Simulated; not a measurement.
Results of a calculation; reference values are marked as such.
1s eigenvalue (eV) across the periodic table, ions of charge +3 in their NIST ground configurations, period by period with the f blocks last; some elements are not shown. Level of theory: scalar-relativistic Kohn-Sham, LDA (Slater exchange, Perdew-Wang correlation), spin-unpolarised, spherical densities, finite nucleus; Fermi nuclear charge, rms radius of each element as measured or else 0.836 A^(1/3) + 0.57 fm (a radial shooting solver on a logarithmic mesh with Libxc functionals).

B -229.19  C -329.12  N -447.55  O -582.88  F -736.80  Ne -909.39
Mg -1310.9  Al -1539.9  Si -1816.2  P -2115.9  S -2440.4  Cl -2788.4  Ar -3160.1
K -3555.5  Ca -3974.7  Sc -4417.8  Ti -4889.6  V -5385.8  Cr -5906.4  Mn -6451.5  Fe -7021.3  Co -7615.9  Ni -8235.5  Cu -8880.0  Zn -9549.8  Ga -10245  Ge -10976  As -11734  Se -12521  Br -13335  Kr -14177
Rb -15046  Sr -15944  Zr -17827  Nb -18813  Mo -19827  Tc -20871  Ru -21943  Rh -23045  Pd -24176  Ag -25337  Cd -26528  In -27750  Sn -29008  Sb -30299  Te -31623  I -32979  Xe -34367
Cs -35789  Ba -37243  Lu -63197  Hf -65237  Ta -67318  W -69441  Re -71607  Os -73816  Ir -76070  Pt -78369  Au -80713  Hg -83104  Tl -85543  Pb -88034  Bi -90575  Po -93168  At -95814  Rn -98509
Fr -101260  Ra -104070  Lr -153660  Rf -157560  Db -161540  Sg -165610  Bh -169770  Hs -174030
La -38732  Ce -40249  Pr -41800  Nd -43385  Pm -45004  Sm -46658  Eu -48348  Gd -50073  Tb -51835  Dy -53634  Ho -55470  Er -57343  Tm -59256  Yb -61207
Ac -106930  Th -109850  Pa -112830  U -115860  Np -118960  Pu -122110  Am -125340  Cm -128630  Bk -131990  Cf -135420  Es -138920  Fm -142490  Md -146140  No -149860

Timing: 102 timed runs behind this needed 0.04 to 5.1 s of wall time each (median 0.15 s), on one thread (processor not recorded).
